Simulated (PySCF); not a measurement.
Someone meant to run HF/6-31G, IEF-PCM(water) (PySCF) on H3BClN, singlet, at a GFN2-xTB geometry.

The PySCF input:
```python
from pyscf import gto, scf, solvent

mol = gto.M(
    atom='''
B    -0.74207550   -0.14545416    0.16847328
H    -1.48423177   -0.77356190    0.81849369
Cl    0.95718618   -0.37189337    0.34091595
N    -1.19154924    0.78601962   -0.74671519
H    -2.16362114    0.98184994   -0.91150417
H    -0.57308996    1.33903266   -1.31792067
''',
    basis='6-31g',
    verbose=4,
)

mf = scf.RHF(mol)
mf.PCM()
mf.kernel()
```

What the program printed (banner, timings and long lists left out):

```
PySCF version 2.14.0

[INPUT] verbose = 4
[INPUT] num. atoms = 6
[INPUT] num. electrons = 32
[INPUT] charge = 0
[INPUT] spin (= nelec alpha-beta = 2S) = 0
[INPUT] symmetry False subgroup None
[INPUT] Mole.unit = angstrom
[INPUT] Symbol           X                Y                Z      unit          X                Y                Z       unit  Magmom
[INPUT]  1 B     -0.742075500000  -0.145454160000   0.168473280000 AA   -1.402319458750  -0.274868526079   0.318368358507 Bohr   0.0
[INPUT]  2 H     -1.484231770000  -0.773561900000   0.818493690000 AA   -2.804791550678  -1.461820131398   1.546728908785 Bohr   0.0
[INPUT]  3 Cl     0.957186180000  -0.371893370000   0.340915950000 AA    1.808819730419  -0.702776616842   0.644237776996 Bohr   0.0
[INPUT]  4 N     -1.191549240000   0.786019620000  -0.746715190000 AA   -2.251701727534   1.485361810335  -1.411087202153 Bohr   0.0
[INPUT]  5 H     -2.163621140000   0.981849940000  -0.911504170000 AA   -4.088651391919   1.855427482021  -1.722493242699 Bohr   0.0
[INPUT]  6 H     -0.573089960000   1.339032660000  -1.317920670000 AA   -1.082983069138   2.530404999248  -2.490509120203 Bohr   0.0

nuclear repulsion = 86.797320689391
number of shells = 23
number of NR pGTOs = 102
number of NR cGTOs = 37
basis = 6-31g
ecp = {}

******** <class 'pyscf.scf.hf.RHF'> ********
method = RHF
initial guess = minao
damping factor = 0
level_shift factor = 0
DIIS = <class 'pyscf.scf.diis.CDIIS'>
diis_start_cycle = 1
diis_space = 8
diis_damp = 0
SCF conv_tol = 1e-09
SCF conv_tol_grad = None
SCF max_cycles = 50
direct_scf = True
direct_scf_tol = 1e-13
Set gradient conv threshold to 3.16228e-05
Initial guess from minao.
init E= -540.826310579797
  HOMO = -0.327852935539897  LUMO = 0.0943478099440924  gap/eV = 11.48867
cycle= 1 E= -540.363254287304  delta_E= 0.463  |g|= 0.288  |ddm|= 2.09
  HOMO = -0.420122411326917  LUMO = 0.140162411738969  gap/eV = 15.24613
cycle= 2 E= -540.39383810972  delta_E= -0.0306  |g|= 0.0811  |ddm|= 0.555
  HOMO = -0.43275557180489  LUMO = 0.162559309179393  gap/eV = 16.19934
cycle= 3 E= -540.396114066032  delta_E= -0.00228  |g|= 0.0252  |ddm|= 0.141
  HOMO = -0.427099480559518  LUMO = 0.162578704579424  gap/eV = 16.04596
cycle= 4 E= -540.396355511295  delta_E= -0.000241  |g|= 0.00538  |ddm|= 0.0464
  HOMO = -0.428349605529541  LUMO = 0.161564117120625  gap/eV = 16.05237
cycle= 5 E= -540.396365154057  delta_E= -9.64e-06  |g|= 0.0017  |ddm|= 0.00887
  HOMO = -0.428323289905447  LUMO = 0.161700532244441  gap/eV = 16.05537
cycle= 6 E= -540.396366668153  delta_E= -1.51e-06  |g|= 0.000311  |ddm|= 0.00476
  HOMO = -0.428297106203984  LUMO = 0.161779285839726  gap/eV = 16.05680
cycle= 7 E= -540.396366749404  delta_E= -8.13e-08  |g|= 7.66e-05  |ddm|= 0.00105
  HOMO = -0.428313805863352  LUMO = 0.161767093036636  gap/eV = 16.05692
cycle= 8 E= -540.396366753756  delta_E= -4.35e-09  |g|= 1.41e-05  |ddm|= 0.000212
  HOMO = -0.428313059739306  LUMO = 0.161769427391395  gap/eV = 16.05696
cycle= 9 E= -540.396366753898  delta_E= -1.42e-10  |g|= 2.94e-06  |ddm|= 3.35e-05
  HOMO = -0.42831371508836  LUMO = 0.161768909485517  gap/eV = 16.05697
Extra cycle  E= -540.396366753904  delta_E= -5.68e-12  |g|= 1.12e-06  |ddm|= 4.49e-06
converged SCF energy = -540.396366753904
```

### Question
Find the mistake and give the fix.

### Answer
mf.PCM() returns a new object, which wasn't kept. The run ends without an error, but with the wrong result: -540.39637 Eh against -540.40416 Eh for the correct input (4.89 kcal/mol). Mend: mf = mf.PCM(), then select IEF-PCM (PySCF's default is C-PCM) with water's dielectric constant.
```diff
 mf = scf.RHF(mol)
-mf.PCM()
+mf = mf.PCM()
+mf.with_solvent.method = 'IEF-PCM'
+mf.with_solvent.eps = 78.3553
 mf.kernel()
```
